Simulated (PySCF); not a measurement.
# Löwdin shares of the frontier orbitals

Species: Cu(CO)(NH2), CH2CuNO (singlet state).
Structure used (PBE0-D3(BJ)/def2-SVP), in Å, numbered top down from 1:
```xyz
6
CH2CuNO angstrom
Cu     0.0013    0.0020    0.3029
C      0.0068    0.0038    2.0942
O      0.0094    0.0043    3.2294
N     -0.0039   -0.0013   -1.4822
H      0.5540   -0.6092   -2.0717
H     -0.5675    0.6004   -2.0726
```

The calculation used PySCF, TDDFT wB97X-D/def2-SVPD, vertical, gas phase, core orbitals frozen in the response.

Frontier orbitals with the atoms that hold most of them (Löwdin shares over 4%, at most four atoms; ? is withheld):

| orbital | ε (eV) | atoms |
| --- | --- | --- |
| LUMO+2 | 1.72 | Cu1 82%, C2 7% |
| LUMO+1 | -0.21 | C2 46%, O3 29%, Cu1 19%, N4 5% |
| LUMO | -0.40 | ? |
| HOMO | ? | N4 65%, Cu1 14%, H6 8%, H5 8% |
| HOMO-1 | -9.77 | ? |
| HOMO-2 | -11.18 | Cu1 99% |
| HOMO-3 | -11.18 | Cu1 99% |

Problem. Give the leading atoms of the HOMO-1.

Solution. Cu1 (bonded to C and N) 62%; N4 (bonded to Cu and 2 H) 22%; C2 (bonded to Cu and O) 5%; H5 (bonded to N) 5%.

Problem. Which atoms hold the LUMO, and with what shares?

Solution. C2 (bonded to Cu and O) 46%; O3 (bonded to C) 29%; Cu1 (bonded to C and N) 23%.

Problem. What is the HOMO energy, and the HOMO–LUMO gap?

Solution. ε(HOMO) = -7.66 eV; the gap is 7.26 eV (0.2669 hartree).

Within 0.005 eV of a neighbour in this list lie HOMO-3/HOMO-2 (point group found: C2v); within a degenerate set the shares of single atoms can hang on how the components are chosen.

Problem. The HOMO–LUMO gap is 7.26 eV. Where does the response calculation put the lowest singlet, and from which orbitals?

Solution. S1 is at 2.95 eV (f = 0.0000), 4.31 eV below the gap, made of HOMO→LUMO (96%). 

Problem. One configuration dominates each of S1, S2, S3 and S4. Which, and how do the shares of the two leading atoms of either orbital change from the occupied to the empty one?

Solution. 
- S1 (2.95 eV, f 0.0000), HOMO→LUMO (96%): N4 65% → at most 3%, Cu1 14% → 23%, C2 at most 6% → 46%, O3 at most 6% → 29%; the Löwdin share of copper is 14% in HOMO and 23% in LUMO
- S2 (3.80 eV, f 0.147), HOMO→LUMO+1 (91%): N4 65% → 5%, Cu1 14% → 19%, C2 at most 6% → 46%, O3 at most 6% → 29%; the Löwdin share of copper is 14% in HOMO and 19% in LUMO+1
- S3 (4.23 eV, f 0.030), HOMO-1→LUMO (95%): Cu1 62% → 23%, N4 22% → at most 3%, C2 5% → 46%, O3 at most 5% → 29%; the Löwdin share of copper is 62% in HOMO-1 and 23% in LUMO
- S4 (4.27 eV, f 0.015), HOMO-1→LUMO+1 (95%): Cu1 62% → 19%, N4 22% → 5%, C2 5% → 46%, O3 at most 5% → 29%; the Löwdin share of copper is 62% in HOMO-1 and 19% in LUMO+1

Time and hardware: the TDDFT wB97X-D/def2-SVPD run behind this (6 atoms in its input) took 7.4 s on one thread (processor not recorded).
